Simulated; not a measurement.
Molecule: C₄H₁₂Si, charge 0, multiplicity 1. SMILES: C(C)(C)([SiH3])C
Geometry from a B3LYP-D3(BJ)/def2-TZVP optimisation:
```xyz
17

C      0.6025    -1.5649    -0.2662
C     -0.2157    -0.3044     0.0503
C     -1.4291    -0.2278    -0.8881
C     -0.6939    -0.3524     1.5090
Si     0.8713     1.2293    -0.2033
H      0.9559    -1.5688    -1.2997
H      1.4732    -1.6565     0.3870
H     -0.0124    -2.4598    -0.1241
H     -1.1275    -0.1976    -1.9375
H     -2.0670    -1.1076    -0.7530
H     -2.0397     0.6556    -0.6883
H     -1.3235    -1.2337     1.6711
H      0.1438    -0.4131     2.2074
H     -1.2858     0.5277     1.7698
H      2.0529     1.1790     0.6940
H      1.3469     1.2987    -1.6079
H      0.1020     2.4630     0.0968
```

Cost and difference of B3LYP with the program in habitual basis sets for the atomisation energy (kcal/mol). Conventions: no dispersion term unless named; atomisation electronic, to ground-state atoms; open shells spin-unrestricted; 6-31G* and kin with 6d, 5d where marked; 6-311+G** with 5d, 6d on Na to Ar; non-relativistic; valence correlation only; spin-orbit terms left out; LANL2DZ with its own core potentials from Na on. CBS marks a two-point X^-3 extrapolation of the correlation energy; Hartree-Fock from the larger set. Ab initio and DFT rows: single points at B3LYP-D3(BJ) geometries. Costs are core time of energy and forces over that of the cheapest set, on one shared machine, to one figure and rough; under a factor of 2 they don't order.

Coupled cluster is a level with limits of its own, used here on species with T1 under 0.025 (0.045 for open shells) and stable references: CCSD(T)/CBS(cc-pV(T+d)Z,cc-pV(Q+d)Z).

Value to compare with: 1508.8 kcal/mol.

```tsv
level	relative cost	atomisation energy (kcal/mol)	difference
B3LYP/STO-3G	1×	1860.6	351.8
B3LYP/3-21G	1×	1479.5	-29.3
B3LYP/LANL2DZ	1×	1465.3	-43.5
B3LYP/6-31G	2×	1459.6	-49.2
B3LYP/6-31G*	2×	1496.2	-12.6
B3LYP/def2-SVP	3×	1500.3	-8.5
B3LYP/6-31G**	3×	1506.1	-2.7
B3LYP/cc-pVDZ	3×	1472.6	-36.2
B3LYP/6-31+G*	3×	1487.0	-21.8
B3LYP/6-311+G**	6×	1487.0	-21.8
```

The dearest set gives -21.8 kcal/mol. A small set can land close by cancelling terms.
